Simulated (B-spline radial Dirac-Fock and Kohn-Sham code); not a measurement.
Og 6d3/2: cross section and angular parameters

System: the Og atom, 1s2 2s2 2p6 3s2 3p6 3d10 4s2 4p6 4d10 4f14 5s2 5p6 5d10 5f14 6s2 6p6 6d10 7s2 7p6 (predicted ground configuration); threshold 45.33 eV (orbital energy of the model). Method: Dirac-Hartree-Slater photoionisation with a Latter tail; cross sections with all multipoles, angular parameters from the dipole term and its interference with E2. Computed with a radial B-spline solver.

Input file task.json (cfg lists n, l and occupation; rrms is the nuclear radius in fm):

```json
{"items": [{
  "Z": 118,
  "q": 0,
  "cfg": [[1, 0, 2], [2, 0, 2], [2, 1, 6], [3, 0, 2], [3, 1, 6], [3, 2, 10], [4, 0, 2], [4, 1, 6], [4, 2, 10], [4, 3, 14], [5, 0, 2], [5, 1, 6], [5, 2, 10], [5, 3, 14], [6, 0, 2], [6, 1, 6], [6, 2, 10], [7, 0, 2], [7, 1, 6]],
  "A": 295,
  "rrms": 6.1352,
  "do": "xps",
  "hv": [86.2, 101.0, 102.0, 103.0, 107.0, 150, 190.0, 200, 274.0, 329.0, 374.0, 593.0, 621.0, 1010.0, 1160.0, 1486.9, 1620.0, 2000, 2460.0, 2640.0, 2860.0, 2984.4, 4360.0, 4920.0, 5414.7, 6000, 6470.0, 12000, 12300.0]
}]}
```

Launch: `python xray2_run.py task.json out`

```
hν (eV)  σ (kb)       β       γ       δ
   86.2    4060   0.749   0.078   0.027
    101    2160   0.982  -0.007  -0.004
    102    2080   0.997  -0.011  -0.004
    103    2000   1.011  -0.014  -0.004
    107    1730   1.066  -0.026  -0.002
    150     460   1.529   0.023   0.028
    190     175   1.697   0.264   0.026
    200     142   1.683   0.334   0.020
    274    46.7   0.790   0.579  -0.045
    329    31.9  -0.188   0.342  -0.036
    374       ?       ?       ?       ?
    593    24.4  -0.684  -0.121   0.115
    621    24.0  -0.624  -0.099   0.118
   1010    18.2   0.012   0.178   0.080
   1160    16.1   0.168   0.225   0.061
 1486.9    12.3   0.416   0.251   0.028
   1620    11.1   0.493   0.243   0.019
   2000    8.40   0.666   0.195   0.002
   2460    6.17   0.814   0.122  -0.006
   2640    5.51   0.861   0.096  -0.007
   2860    4.83   0.911   0.066  -0.006
 2984.4    4.50   0.937   0.051  -0.005
   4360    2.24   1.136  -0.035   0.015
   4920    1.76   1.188  -0.033   0.025
 5414.7    1.44   1.227  -0.018   0.035
   6000    1.16   1.265   0.011   0.046
   6470   0.985   1.291   0.042   0.054
  12000   0.225   1.443   0.644   0.128
  12300   0.211   1.447   0.681   0.131
```

**Question.** Give the values at 374 eV.

**Answer.** σ = 28.0 kb, β = -0.672, γ = 0.102, δ = 0.003.
